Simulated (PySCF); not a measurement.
# Substituent effects on chemical shifts

Parent skeleton `[OH:1][c:2]1[cH:3][cH:4][cH:5][o:6]1`; one hydrogen on atom 5 is replaced by X. Hydrogens on one atom are averaged.

Averaged over atoms made equivalent by symmetry, fast rotation or ring inversion, non-relativistic, gas phase, one computed conformer. PBE0/pcSseg-1 with gauge-including orbitals; GFN2-xTB geometry; PySCF.

δ = σ(ref) − σ, references computed at the same level: H2O for 17O; TMS for 13C and 1H.

Problem. Order these by the shift of C5, most shielded first.
A. X = propynyl
B. X = CF3
C. X = NHCH3
D. X = OCHF2

Solution. A (131.9 ppm), B (135.8 ppm), D (150.1 ppm), C (153.7 ppm).

Problem. Order these by the shift of C4, most shielded first.
A. X = propynyl
B. X = CF3
C. X = NHCH3
D. X = OCHF2
E. X = vinyl

Solution. C (86.2 ppm), D (94.5 ppm), E (121.0 ppm), B (124.4 ppm), A (127.2 ppm).

Unscaled 17O shifts of doubly bonded oxygen tend to come out too high, by tens of ppm or more. Experimental scales use liquid or dissolved standards, which lie at an offset from isolated H2O (liquid H2O: subtract about 36 ppm).

Run times: 5 timed runs behind this (PBE0/pcSseg-1 NMR shielding; inputs of 13 to 15 atoms) needed 35 to 82 s of wall time each (median 41 s), on one thread (processor not recorded).
